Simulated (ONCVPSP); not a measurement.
# PBE ONCV dataset for caesium (Cs), scalar-relativistic all-electron reference.

caesium, optimised norm-conserving Vanderbilt (ONCV), made with ONCVPSP 4.0.1 (PBE, scalar-relativistic). Core [Xe], reference 6s0.5 (charge +0.5). Waves: 6s: rc 4.00 bohr, ncon 4, nbas 7, qcut 1.4 1/bohr, 2 projectors, debl 3.8 Ha; p scattering state at 0.31 Ha: rc 3.00 bohr, ncon 4, nbas 7, qcut 2.8 1/bohr, 2 projectors, debl 0.9 Ha; d scattering state at 0.18 Ha: rc 3.05 bohr, ncon 5, nbas 10, qcut 3.6 1/bohr, 2 projectors, debl 0.5 Ha. Local part: polynomial inside 2.70 bohr (lpopt 1, dvloc0 6 Ha). Core correction: none.

All-electron outer shells of the reference configuration (PBE, scalar-relativistic, ld1.x):

```tsv
shell	level (eV)	outermost node (bohr)	outermost maximum (bohr)
6s	-3.83	2.10	4.45
```

(1) Does this generation succeed?

Results:

(1) No. ONCVPSP 4.0.1 stopped with "optimize: ERROR ps0norm > uunorm, code will stop": the continuity conditions at rc already need more norm inside rc than the all-electron wave has, so norm conservation cannot be met. It happened in the p channel.

Timing: the ONCVPSP run behind this lasted 1.6 s of wall time on one thread (processor not recorded).
